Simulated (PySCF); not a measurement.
The dipole of `CN(S(C)(=O)=O)S(=O)(=O)F` from its density and from atomic charges.

Coordinates (GFN2-xTB, Å) and charges (e) from the PBE0/pcSseg-1 density (PySCF):

```tsv
atom	x	y	z	Mulliken	IAO	Hirshfeld	ESP-fitted
C1	-0.912	0.535	-1.653	-0.0929	-0.3275	-0.0693	-0.3992
N2	-0.453	0.022	-0.377	-0.7828	-0.7010	-0.1116	-0.3586
S3	1.201	0.183	0.026	+1.0411	+2.0891	+0.5489	+1.1260
C4	1.521	-1.394	0.809	-0.3329	-0.6284	-0.1182	-0.7284
O5	1.905	0.254	-1.216	-0.5092	-0.8706	-0.2880	-0.4949
O6	1.350	1.253	0.948	-0.4735	-0.8547	-0.2917	-0.4844
S7	-1.415	0.359	0.888	+1.4152	+2.3044	+0.5906	+1.0658
O8	-2.766	0.121	0.556	-0.4662	-0.8241	-0.2688	-0.4319
O9	-0.854	-0.205	2.054	-0.4874	-0.8287	-0.2489	-0.4439
F10	-1.284	1.962	0.982	-0.3259	-0.4664	-0.1045	-0.1825
H11	-0.148	0.295	-2.390	+0.1691	+0.1903	+0.0586	+0.2088
H12	-1.053	1.617	-1.609	+0.1440	+0.1580	+0.0497	+0.1781
H13	-1.855	0.048	-1.891	+0.1656	+0.1824	+0.0592	+0.1934
H14	0.854	-1.472	1.658	+0.1931	+0.2005	+0.0520	+0.2587
H15	2.557	-1.399	1.127	+0.1790	+0.1908	+0.0767	+0.2608
H16	1.343	-2.168	0.075	+0.1636	+0.1859	+0.0654	+0.2323
```

Question: Compute μ = Σ q r for each scheme (1 e·Å = 4.803 D) and compare with the dipole of the full density.

Answer: The full density gives (0.47, -2.70, -1.99) D, 3.38 D in size; dipole vectors point from the negative to the positive end.

```
    scheme    μx     μy     μz  size (D)  share of the full size (%)  angle to the full dipole (°)
  Mulliken  0.27  -3.95  -1.74      4.32                         128                            13
       IAO  0.29  -4.26  -2.23      4.82                         142                            10
 Hirshfeld  0.30  -1.98  -1.17      2.32                          69                             6
ESP-fitted  0.47  -2.69  -2.01      3.39                         100                             0
```

Question: Which set comes closest?

Answer: Length of the difference vector: ESP-fitted 0.03 D, Hirshfeld 1.10 D, Mulliken 1.29 D, IAO 1.59 D. Closest: ESP-fitted. The schemes that divide the density aren't constrained to reproduce the dipole.

Question: What is left for the Hirshfeld atoms' own dipoles?

Answer: The Hirshfeld atoms' densities add up to the full density, so μ = Σ q r + Σ (atomic dipoles). The atomic dipoles sum to (0.47, -2.70, -1.99) − (0.30, -1.98, -1.17) = (0.17, -0.72, -0.82) D, 1.10 D in size.

Question: With the origin at the mean of the coordinates, (0.000, 0.001, -0.001) Å, which are the largest single terms, by size, of the Mulliken dipole along the direction of the full one?

Answer: S7 -6.82, F10 +3.63, O6 +3.11, O9 +2.71, O5 -1.90 D; all 16 atoms together +4.20 D. The single terms depend on the origin, their sum doesn't.

Question: Give the size of the full dipole in other units.

Answer: 3.38 D = 1.332 au = 0.705 e·Å = 11.29 × 10⁻³⁰ C·m.

Geometry: GFN2-xTB, one conformer, isolated molecule.

Shape of the structure used: `[CH3:1][N:2]([S:3]([CH3:4])(=[O:5])=[O:6])[S:7](=[O:8])(=[O:9])[F:10]`: C1–N2–S3–C4 -140°, C1–N2–S7–O8 45°.

Time and hardware: the PBE0/pcSseg-1 NMR shielding run behind this (16 atoms in its input) needed 2.5 min of wall time on one thread (processor not recorded).
